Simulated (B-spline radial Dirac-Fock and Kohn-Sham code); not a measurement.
**Binding energies of Am⁸⁴⁺ at several levels of theory**

System: the Am⁸⁴⁺ ion, 1s2 2s2 2p6 3s1.

The density-functional columns are spherical, spin-unpolarised Dirac-Kohn-Sham results without Breit or QED terms: −ε is minus the orbital energy of the initial state and ΔSCF the difference of two total energies. The reference in the last column comes from multi-electron Dirac-Fock with separately optimised hole states, Breit and Lamb-shift corrections added in first order. All numbers are from an atomic code on a B-spline grid, in eV; a selection of levels is shown. For the 1s level of heavy atoms much of the gap between ΔSCF and the reference is the Breit and QED part, -805.5 eV here; for other levels the error of the functional can be larger.

```
level   LDA −ε  LDA ΔSCF  Dirac-Fock
2p1/2  31334.7   31610.5     31448.1
2p3/2  26705.2   26926.9     26866.9
   3s  13136.6   13218.4     13190.3
```

For the outermost level NIST gives 13190 ± 200 eV (theoretical); the differences from it are LDA −ε -53.44, LDA ΔSCF +28.41, Dirac-Fock +0.27 eV.

Values without a named source are computed, but for edge energies of neutral atoms, which are taken from tables.
